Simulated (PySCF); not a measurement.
**`C=CB(C)C`, C₄H₉B**

Geometry:
```tsv
atom	x (Å)	y (Å)	z (Å)
C1	1.900	-0.925	-0.723
C2	1.118	-0.605	0.306
B3	-0.252	0.126	0.198
C4	-0.669	0.902	-1.111
C5	-1.233	0.075	1.433
H6	2.829	-1.464	-0.609
H7	1.630	-0.674	-1.736
H8	1.455	-0.915	1.291
H9	0.170	1.294	-1.680
H10	-1.359	1.721	-0.918
H11	-1.196	0.210	-1.770
H12	-1.204	-0.873	1.965
H13	-0.921	0.834	2.152
H14	-2.269	0.292	1.181
```

Level of theory: quadratic response B3LYP/def2-SVPD first hyperpolarisability, Taylor convention, gas phase (PySCF). Geometry: GFN2-xTB.

Task: Give the tensor of the second harmonic β(−2ω;ω,ω) at 1064 nm in the axes of these coordinates.

Result: In au, Taylor convention; rows are the first index (the induced dipole):
|  | xx | yy | zz | xy | xz | yz |
| --- | --- | --- | --- | --- | --- | --- |
| x | +120.1 | +29.5 | -24.3 | -61.3 | -7.3 | +13.6 |
| y | -60.9 | -6.7 | +13.8 | +28.2 | +12.8 | -14.1 |
| z | -11.1 | -15.2 | -3.4 | +15.3 | -22.7 | +12.6 |

Norm of βᵢ = ⅓ Σⱼ (βᵢⱼⱼ + βⱼᵢⱼ + βⱼⱼᵢ): 139.5 au, hyper-Rayleigh value 67.5 au.

The PySCF run behind this (14 atoms in its input) needed 19 s (wall time) on one thread of Arm Neoverse V2, with a peak memory of 0.58 GiB. The host was shared, so the time is rough.
